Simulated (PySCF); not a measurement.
```xyz
18

C     -2.4053    -0.4801     0.0323
C     -2.0622     0.8490     0.3042
C     -0.7901     1.4293     0.3587
C      0.4549     0.8368     0.1575
C      1.7031     1.4854     0.2283
C      2.7125     0.5415    -0.0365
C      2.1363    -0.7191    -0.2799
C      0.7370    -0.5989    -0.1735
C     -0.1899    -1.6250    -0.3455
C     -1.5855    -1.5772    -0.2552
H     -3.4791    -0.6945     0.0468
H     -2.9003     1.5239     0.5002
H     -0.7643     2.4996     0.5919
H      1.8473     2.5422     0.4518
H      3.7825     0.7550    -0.0509
H      2.6693    -1.6406    -0.5125
H      0.2387    -2.6045    -0.5849
H     -2.1050    -2.5231    -0.4329
```

Charge 0, multiplicity 1.

**Question.** Give the Mulliken and meta-Löwdin atomic charges from CAM-B3LYP-D3(BJ)/def2-TZVP // B3LYP-D3(BJ)/def2-SVP run with PySCF.

**Answer.** 
```
atom  Mulliken (e)  meta-Löwdin (e)
----  ------------  ---------------
C1           -0.12            -0.08
C2           -0.11            -0.14
C3           -0.14            -0.06
C4            0.07             0.01
C5           -0.20            -0.18
C6           -0.13            -0.11
C7           -0.20            -0.18
C8            0.07             0.01
C9           -0.14            -0.06
C10          -0.11            -0.14
H11           0.13             0.12
H12           0.13             0.12
H13           0.13             0.12
H14           0.12             0.12
H15           0.13             0.12
H16           0.12             0.12
H17           0.13             0.12
H18           0.13             0.12
```
